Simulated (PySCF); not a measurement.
**Ionisation energy of Mt⁶⁹⁺ by level of theory**

Mt⁶⁹⁺ [Kr] 4d4 [4d3/2^4, M_J = 0] → Mt⁷⁰⁺ [Kr] 4d3 [4d3/2^3, M_J = 3/2], as a difference of total energies. All numbers are calculated (PySCF 2.14, the two-component X2C-1e Hamiltonian, in an even-tempered Gaussian basis (15 s from 14 bohr⁻², ratio 2.8; 14 p from 18 bohr⁻², ratio 2.8; 9 d from 18 bohr⁻², ratio 2.8; 3 f from 68 bohr⁻², ratio 3)). Correlated levels: [Ar] 3d10 frozen; the 86 highest virtual spinors dropped. "Screened" scales the spin-orbit matrix elements by Boettger's factors to mimic the two-electron term; Breit and QED terms are absent.

```csv
method,ionisation energy (eV)
GHF (spin-free),5085.6
GMP2 (spin-free),5085.5
GHF (screened spin-orbit),5160.2
GMP2 (screened spin-orbit),5160.6
```

Breit and QED terms and the two-electron picture change are absent.

The spin-free rows relax to the high-spin LS determinant and lack the spin-orbit shift.

The labels give the starting determinants; with spin-orbit coupling the two ends relaxed to ⟨J²⟩ = 0.00, ⟨L²⟩ = 2.91, ⟨S²⟩ = 2.91 and ⟨J²⟩ = 3.75, ⟨L²⟩ = 7.83, ⟨S²⟩ = 2.49.

For comparison: 5160 ± 50 eV (theoretical estimate listed by NIST; NIST Atomic Spectra Database, ionization energies).
